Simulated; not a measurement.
Relaxations of different proposals for one formula. MoF5, drawn as [F][Mo]([F])([F])([F])[F]. Multiplicity 2 throughout.

Atoms are numbered as in this geometry, which each start damages in one way:

```xyz
6

Mo     0.0405    -0.0350     0.1444
F      0.5055    -0.4309     1.7675
F     -1.3939     0.5966    -0.8405
F      1.0139     1.3785     0.3475
F      0.6824     0.0089    -1.5894
F     -0.8485    -1.5181     0.1706
```
Charge 0, spin multiplicity 2.

Method: PBE0/def2-TZVP with def2 ECPs, unrestricted as run.

|  | start | first stationary point | final structure | point group | ΔE (kcal/mol) |
|---|---|---|---|---|---|
| A | positions of Mo1 and F4 exchanged | minimum | same bonds | C2v | 0.0 |
| B | all coordinates scaled by 1.25 | minimum | same bonds | C2v | 0.0 |
| C | positions of Mo1 and F5 exchanged | minimum | same bonds | C2v | 0.0 |
| D | bond Mo1-F6 stretched by 0.5 A | minimum | same bonds | C2v | 0.0 |
| E | all coordinates scaled by 0.88 | minimum | same bonds | C2v | 0.0 |

ΔE is the electronic energy of the final structure above the lowest one found. Bonds are judged by distance (1.2 times the sum of covalent radii, 1.32 for bridging hydrogen, 1.5 where pieces are held stiffly; atoms across a flat four-ring of two O, N, S or halogen bridges, and doubly bridged s-block atoms, are not joined). An optimiser finds the nearest stationary point, so a lower structure may exist.
Spin–orbit coupling is left out, which matters for heavy atoms. The multiplicity was held at 2; other spin states were not compared, and one may lie lower.
